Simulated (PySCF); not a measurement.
**Finite-field polarisability of Cd²⁺ (cadmium, charge +2)**

[Kr] 4d10, closed-shell 1S. All numbers are calculated (PySCF 2.14, scalar relativity through the core potential, in aug-cc-pwCVTZ-PP with ECP28MDF (8s8p7d4f3g, 122 functions)). Frozen: 4s2 4p6. Energy changes in a uniform field (μhartree):

| axis | F (au) | HF | MP2 | CCSD | CCSD(T) |
| --- | --- | --- | --- | --- | --- |
| x | 0.0064 | -98.947 | -103.233 | -101.846 | -102.802 |
| x | 0.0128 | -395.842 | -413.000 | -407.449 | -411.278 |

(1) Derive α along x at CCSD(T) from the two fields.

(2) And the mean polarisability at each level?

## Answers

(1) With ΔE = −αF²/2 − γF⁴/24, α = −(16 ΔE(F) − ΔE(2F))/(6F²) = 5.019 bohr³.

(2) HF 4.831, MP2 5.040, CCSD 4.973, CCSD(T) 5.019 bohr³.
